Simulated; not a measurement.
Basis sets compared for SiH2Me(NHtBu) (C5H15NSi). Total charge 0; singlet. Geometry PBE-D4/def2-SVP. The program on 4 threads of Intel Xeon 6975P-C on a shared host; times are rough, and most runs start from earlier orbitals.

Cartesian coordinates in Å:
```
C 1.5994 -1.5657 -2.4760
C -0.6470 0.5417 0.6072
C 0.4497 1.0885 1.5352
C -1.5772 1.6915 0.1779
C -1.4633 -0.5393 1.3493
N -0.0174 -0.0160 -0.6018
Si 1.4919 -0.8985 -0.7144
H 2.6607 0.0116 -0.4348
H 1.6227 -2.0578 0.2566
H 2.5666 -2.0839 -2.6352
H 1.5245 -0.7428 -3.2154
H 0.7893 -2.2950 -2.6820
H -0.7183 -0.3019 -1.2934
H 0.0015 1.5427 2.4411
H 1.1328 0.2812 1.8745
H 1.0564 1.8590 1.0190
H -1.0027 2.4720 -0.3593
H -2.0782 2.1555 1.0518
H -2.3707 1.3206 -0.5052
H -0.8082 -1.3780 1.6620
H -2.2527 -0.9532 0.6878
H -1.9599 -0.1322 2.2549
```

Another isomer (singlet) lies 0.78 eV lower at PBE0-D4/def2-TZVP; other spin states weren't run for this one.

Binding counts from free atoms (C triplet, N quartet, Si triplet, H doublet) in the same basis, without a counterpoise term.

| level | functions | energy (Eh) | HOMO (eV) | LUMO (eV) | binding per atom (eV) | wall time |
| --- | --- | --- | --- | --- | --- | --- |
| PBE-D4/def2-SVP | 177 | -543.0662 | -5.05 | 0.37 | 4.01 | 1.1 s |
| PBE0-D4/def2-SVP | 177 | -543.1471 | -6.45 | 1.23 | 3.97 | 1.6 s |

Task: Estimate the rows for PBE-D4/def2-TZVP (with forces), PBE0-D4/def2-TZVP.

Result: 
```
                         level  functions  energy (Eh)  HOMO (eV)  LUMO (eV)  binding per atom (eV)  wall time
PBE-D4/def2-TZVP (with forces)        313    -543.4489      -5.24      -0.10                   3.98      2.8 s
             PBE0-D4/def2-TZVP        313    -543.5214      -6.58       0.72                   3.94        4 s
```
